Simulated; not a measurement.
CH₅ClGeO₂, SMILES `[CH3][Ge]([OH])([OH])[Cl]`, relaxed with RKS PBE-D4/def2-SVP from a rough embedded geometry. The force threshold is 0.03 eV/Å; the program also tests the step.

Total charge 0; spin multiplicity 1.

Start:

```xyz
10

C    -1.103    0.426   -0.525
Ge    0.527   -0.212    0.280
O     0.732   -1.896   -0.201
O     1.975    0.751   -0.332
Cl    0.445   -0.071    2.428
H    -1.972   -0.140   -0.088
H    -1.059    0.386   -1.585
H    -1.226    1.519   -0.169
H    -0.026   -2.427    0.192
H     1.706    1.664    0.002
```

(1) How much energy does the relaxation release, and in how many steps? (Estimate.)

(2) Which bonds change most? (Estimate.)

(3) Give the relaxed structure. (Estimate.)

Answers

(1) The calculation gave: 10.17 kcal/mol, in 18 steps, 1 of them rejected.

(2) Computed: Ge2–O4 from 1.843 to 1.792 Å; C1–H8 from 1.157 to 1.106 Å; C1–H7 from 1.062 to 1.107 Å; Ge2–Cl5 from 2.155 to 2.195 Å.

(3) Computed: 
```xyz
10

C    -1.330    0.552   -0.550
Ge    0.286   -0.155    0.241
O     0.314   -1.910   -0.075
O     1.788    0.583   -0.399
Cl    0.355    0.219    2.403
H    -2.180   -0.109   -0.295
H    -1.206    0.587   -1.650
H    -1.520    1.571   -0.165
H     1.185   -2.290    0.149
H     2.309    0.953    0.339
```
